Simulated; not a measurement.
Reactions of C2H9SbSi (`CC[SiH2][SbH2]`).

Program: an electronic-structure code. Geometries: PBE0-D4/def2-TZVP. ΔE: electronic, gas phase. CBS: MP2 limit from def2 TZ/QZ plus the TZ coupled-cluster correction, frozen cores. This one scheme is used for every species. Elements past krypton have def2 core potentials. For Br, I, Sb, Se outer-core shells are correlated without core-valence functions, which leaves a few kJ/mol of doubt a bond. Scalar relativity is left out up to krypton. One conformer a species, not always the lowest. Close contacts that the SMILES don't draw, and that count in the energies: Br···B 2.47 Å in `CBCBr`; S···B 2.15 Å in `CBCS`.

(1) Order these by ΔE at CCSD(T)/CBS, lowest first. (Best estimate.)
A. `CC[SiH2][SbH2]` → `[SiH3][SbH2]` + `C=C`
B. `CC[SiH2][SbH2]` + `C[SeH]` → `CC[Se]C` + `[SiH3][SbH2]`
C. `CC[SiH2][SbH2]` + `CBCBr` → `CB[CH2][SbH2]` + `CC[SiH2]Br`
D. `CC[SiH2][SbH2]` + `CBCS` → `CC[SiH2]CS` + `C[BH][SbH2]`
E. `CC[SiH2][SbH2]` + `CCCF` → `CC[SiH2]F` + `CC[CH2][SbH2]`
F. `CC[SiH2][SbH2]` + H₂ → `CC[SiH3]` + `[SbH3]`
G. `CC[SiH2][SbH2]` + HI → `CC[SiH2]I` + `[SbH3]`
H. `CC[SiH2][SbH2]` + H₂S → `SC[SiH2][SbH2]` + CH₄

Largest T1 diagnostic: 0.014, for `[SbH3]`.

Results:

(1) E (-155.1 kJ/mol), C (-120.9 kJ/mol), G (-55.7 kJ/mol), H (-2.3 kJ/mol), F (+20.8 kJ/mol), B (+29.0 kJ/mol), D (+51.4 kJ/mol), A (+139.0 kJ/mol).

Wall-clock times of runs on species here: PBE0-D4/def2-TZVP vibrational analysis (15 runs), 0.15 s to 3.7 min each. They ran on 2 to 4 threads of various AMD EPYC, Arm Neoverse and Intel Xeon processors (where recorded), plus one NVIDIA H100 GPU for one of the runs. Some shared hosts and GPUs; development build.
